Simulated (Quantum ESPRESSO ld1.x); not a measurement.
Results of a calculation; reference values are marked as such.
Problem. The polonium ion Po65+, 19 electrons, occupied as [Ar] 3d1. Code: ld1.x of Quantum ESPRESSO 7.5. Model: Dirac Kohn-Sham, BLYP, spin-unpolarised, spherical densities, point nucleus; open shells are shared between the two j in proportion to 2j + 1.

Spin-orbit splittings of the eigenvalues, e(l+1/2) - e(l-1/2), with zeta = 2 splitting/(2l+1) and mean radii in bohr:

| shell | occ. | splitting (eV) | zeta (eV) | <r> j=l-1/2 | <r> j=l+1/2 |
|---|---|---|---|---|---|
| 2p | 6 | 2494 | 1662 | 0.05250 | 0.06145 |
| 3p | 6 | ? | ? | 0.1485 | 0.1623 |
| 3d | 1 | 145.6 | 58.24 | 0.1388 | 0.1430 |

Estimate the 3p splitting.

Solution. 647.4 eV (zeta = 431.6 eV).

Timing: the calculation behind this needed 1.2 s on one thread (processor not recorded).
